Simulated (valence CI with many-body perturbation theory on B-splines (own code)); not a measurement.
Forbidden lines of Mt⁶⁹⁺

Method: valence CI with perturbative core correlation (CI+MBPT): four valence electrons over a frozen Dirac-Fock core [Kr], radial functions for each j: 9 s, 9 p, 10 d, 8 f, 5 g, 3 h, 1 i, with the one-electron correlation potential Σ1 (screened to all orders), the two-electron term Σ2, the three-electron term Σ3, Breit, model QED; selected single and double excitations, second order for the rest (own B-spline code, finite nucleus).

No measured spectrum was set against this ion. As an estimate, large intervals hold to a few tenths of a per cent, small ones and those within an open d or f shell to about a per cent. The list stops below the first excitations out of the core. Only levels of the ground parity were solved; by the run's estimate the other parity begins above the list, which can be wrong where configurations are misplaced.

Lines 1 to 5 of 5 in falling wavelength, among levels below 242.03 eV, chosen from the decays that carry over 1 % of a level's rate. Wavelengths and rates use the calculated energies. Electric multipoles are in the length gauge, E1 and E2 with the static RPA response of the core. S is in atomic units (e²a₀⁴ for E2 and M2, e²a₀⁶ for E3), for M1 in squared Bohr magnetons. Weak lines are less certain than strong ones. Lines between different terms over intervals too small for the method are left out, as are lines whose strength nearly cancels.

Levels are named by their leading jj configuration (3d3/2^4 stands for four electrons in 3d with j = 3/2), which in mixed levels can hold well under half, so a name can repeat and another be missing.

```
λ vac (Å)                Upper                Lower  Type   A (s⁻¹)  S (a.u.)
     6734  (4d3/2^3 4d5/2) J=3  (4d3/2^3 4d5/2) J=2    M1  2.63e+01  2.09e+00
     2681  (4d3/2^3 4d5/2) J=3  (4d3/2^3 4d5/2) J=4    M1  3.20e+02  1.60e+00
     1109  (4d3/2^3 4d5/2) J=2  (4d3/2^3 4d5/2) J=1    M1  6.54e+03  1.65e+00
    93.86  (4d3/2^3 4d5/2) J=1        (4d3/2^4) J=0    M1  2.70e+07  2.49e+00
    86.54  (4d3/2^3 4d5/2) J=2        (4d3/2^4) J=0    E2  6.28e+04  1.36e-03
```

Timing: the calculation behind this took 73 s (wall time) on one thread of Arm Neoverse V1. The host was shared with other jobs.
